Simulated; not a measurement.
All-electron atom: Ga10+ in [Ar] 3d3.

All-electron calculation, scalar-relativistic Kohn-Sham, PBE, spin-polarised, spherical densities, finite nucleus; open shells are filled with parallel spins first; Fermi nuclear charge, rms radius 3.9973 fm. Program: a radial shooting solver on a logarithmic mesh with Libxc functionals.

Energy parts (eV):
| part | energy |
|---|---|
| total | -51806.981 |
| kinetic | 52720.389 |
| electron-nucleus | -119089.909 |
| Hartree | 16381.360 |
| exchange-correlation | -1818.822 |

Orbitals (lengths in bohr, moments of r in powers of bohr; r(90%) holds 90 % of the orbital's charge):
1s up: occ. 1; eigenvalue (eV) -10502.72; <r> 0.04861; <r^4> 0.00002602; r(90%) 0.0869
1s down: occ. 1; eigenvalue (eV) -10502.71; <r> 0.04861; <r^4> 0.00002602; r(90%) 0.0869
2s up: occ. 1; eigenvalue (eV) -1542.133; <r> 0.2176; <r^4> 0.005383; r(90%) 0.336
2s down: occ. 1; eigenvalue (eV) -1538.455; <r> 0.2172; <r^4> 0.005345; r(90%) 0.336
2p up: occ. 3; eigenvalue (eV) -1378.223; <r> 0.1906; <r^4> 0.003966; r(90%) 0.311
2p down: occ. 3; eigenvalue (eV) -1375.471; <r> 0.1902; <r^4> 0.003929; r(90%) 0.310
3s up: occ. 1; eigenvalue (eV) -395.0886; <r> 0.6023; <r^4> 0.2612; r(90%) 0.886
3s down: occ. 1; eigenvalue (eV) -389.2365; <r> 0.6049; <r^4> 0.2662; r(90%) 0.890
3p up: occ. 3; eigenvalue (eV) -344.1127; <r> 0.6059; <r^4> 0.2875; r(90%) 0.909
3p down: occ. 3; eigenvalue (eV) -338.2550; <r> 0.6092; <r^4> 0.2947; r(90%) 0.915
3d up: occ. 3; eigenvalue (eV) -263.1002; <r> 0.5853; <r^4> 0.3008; r(90%) 0.923
3d down: occ. 0; eigenvalue (eV) -256.7286; <r> 0.5909; <r^4> 0.3155; r(90%) 0.934
4s up: occ. 0; eigenvalue (eV) -162.3891; <r> 1.321; <r^4> 5.336; r(90%) 1.87
4s down: occ. 0; eigenvalue (eV) -160.3332; <r> 1.329; <r^4> 5.466; r(90%) 1.88
4p up: occ. 0; eigenvalue (eV) -145.3988; <r> 1.381; <r^4> 6.521; r(90%) 1.97
4p down: occ. 0; eigenvalue (eV) -143.4156; <r> 1.390; <r^4> 6.710; r(90%) 1.98

The highest occupied level is 3d up at -263.10 eV. For comparison, the ionisation energy in NIST's Atomic Spectra Database is 280 eV (theoretical). In exact Kohn-Sham theory the highest level is minus the ionisation energy, but local and semilocal functionals leave it too shallow, through self-interaction and a potential that decays too fast; potentials with the right tail come closer. The electron density at the nucleus is 2.86e+04 e/bohr^3 (large components only). The density falls to 0.001 e/bohr^3 at r = 1.72 bohr.

The calculation behind this needed 0.18 s (wall time) on one thread (processor not recorded).
